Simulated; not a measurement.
Reaction (formal exchange of groups at the Se–C bond): `FC1([SeH])C[SiH2]1` + `[CH2]1[CH2][GeH2]1` → `[SeH][CH]1[CH2][GeH2]1` + `FC1C[SiH2]1`

Calculated with an electronic-structure code (gas phase, PBE0-D4/def2-TZVP geometries, no zero-point term in ΔE). CCSD(T)/CBS adds triple-zeta CCSD(T) − MP2 to the extrapolated MP2 energy (def2 sets, frozen cores). Functionals use def2-TZVPP. B3LYP here is the variant with VWN-RPA as its local correlation; programs differ in this. For Ge, Se outer-core shells are correlated without core-valence functions, which leaves a few kJ/mol of doubt a bond. Scalar relativity is left out up to krypton. One conformer a species, not always the lowest.

| level | ΔE (kJ/mol) | difference from CCSD(T)/CBS |
| --- | --- | --- |
| PBE-D4 | 13.5 | 3.2 |
| r2SCAN-D4 | 14.2 | 3.9 |
| PBE0-D4 | 10.9 | 0.6 |
| B3LYP-D4 | 10.9 | 0.6 |
| ωB97X-V | 10.2 | -0.1 |
| ωB97M-V | 11.2 | 0.9 |
| B2PLYP | 9.5 | -0.8 |
| PBE | 12.7 | 2.4 |
| r2SCAN | 14.0 | 3.7 |
| PBE0 | 10.2 | -0.1 |
| B3LYP | 9.5 | -0.8 |
| HF/def2-TZVPP | 3.0 | -7.3 |
| MP2/def2-TZVPP | 9.2 | -1.1 |
| SCS-MP2/def2-TZVPP | 7.6 | -2.7 |
| CCSD/def2-TZVPP | 7.5 | -2.8 |
| CCSD(T)/def2-TZVPP | 8.9 | -1.4 |
| HF/def2-QZVPP | 2.9 | -7.4 |
| MP2/def2-QZVPP | 10.0 | -0.3 |
| SCS-MP2/def2-QZVPP | 8.1 | -2.2 |
| HF/CBS(def2) | 2.9 | -7.4 |
| MP2/CBS(def2) | 10.6 | 0.3 |
| CCSD/CBS(def2) | 8.9 | -1.4 |
| CCSD(T)/CBS | 10.3 | 0 |

Largest T1 diagnostic among the species: 0.012.

In def2-TZVPP, CCSD(T) changes the Hartree–Fock value by +5.9 kJ/mol (the triples alone add +1.4 kJ/mol) and MP2 changes it by +6.2 kJ/mol.

CCSD(T)/CBS has its own doubt, a few kJ/mol and more with outer-core shells, so smaller differences from it don't rank the levels.

Wall times of runs on species here (9 to 10 atoms): PBE-D4/def2-TZVPP single point (4 runs), 2.9 to 3.2 s each; B3LYP-D4/def2-TZVPP single point (4 runs), 4.4 to 6.5 s each; wB97X-V/def2-TZVPP single point (4 runs), 8 to 11 s each; wB97M-V/def2-TZVPP single point (4 runs), 12 to 16 s each; PBE0-D4/def2-TZVP relaxation (4 runs), 20 to 38 s each; CCSD(T)/def2-TZVPP single point (4 runs), 76 s to 4.7 min each. They ran on 2 to 4 threads of Arm Neoverse V1. The hosts were shared, so the times are rough. The program was a development build.
